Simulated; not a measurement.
The structure below was handed to an optimiser as a first guess. CH9NSi2 (intended: SMILES [SiH3]CN[SiH3]), positions of N3 and Si4 exchanged.

```xyz
13

Si     2.0253     0.8100    -0.1929
C      0.5107    -0.2875    -0.2368
N     -2.1211    -0.5687     0.1133
Si    -0.6487     0.4524     0.2598
H      3.1837     0.0641    -0.7061
H      1.7940     1.9961    -1.0305
H      2.2858     1.2295     1.1921
H      0.7061    -1.1864     0.3895
H      0.3534    -0.5949    -1.2938
H     -0.5121     0.6233     1.2828
H     -2.3641    -0.8844    -1.3023
H     -1.9361    -1.8155     0.8713
H     -3.2769     0.1620     0.6537
```
Charge 0, spin multiplicity 1.

Method: B3LYP (VWN5)/def2-TZVP, restricted as run.

After 25 energy evaluations the energy has fallen by 1199.5 kJ/mol and it settles, with no atom changing its neighbours, into the isomer that the exchange set up: the ammonia adduct of a silylene, SMILES [NH3+][SiH-]C[SiH3]. Against the start: Newly counted as bonds: N3–H11 (1.47 → 1.02 Å), N3–H12 (1.47 → 1.02 Å), N3–H13 (1.47 → 1.02 Å). The end point (C1): very flat minimum (lowest mode 18 cm⁻¹; its symmetry is not resolved).

Final geometry:
```xyz
13

Si     2.1572     0.7288    -0.1849
C      0.5348    -0.1793    -0.4415
N     -2.2694    -0.7386     0.1923
Si    -1.0298     0.9113    -0.0665
H      3.3098    -0.0526    -0.7080
H      2.1589     2.0411    -0.8811
H      2.3996     0.9755     1.2592
H      0.5891    -1.0867     0.1744
H      0.5103    -0.4950    -1.4910
H     -0.8634     0.9374     1.4517
H     -2.5347    -1.1228    -0.7099
H     -1.8428    -1.4803     0.7434
H     -3.1196    -0.4389     0.6619
```

Another start of this set ends 75.8 kJ/mol lower at this level (the intended structure, SMILES [SiH3]CN[SiH3]; C1). Bonds are judged by distance (1.2 times the sum of covalent radii, 1.32 for bridging hydrogen, 1.5 where pieces are held stiffly; atoms across a flat four-ring of two O, N, S or halogen bridges, and doubly bridged s-block atoms, are not joined).
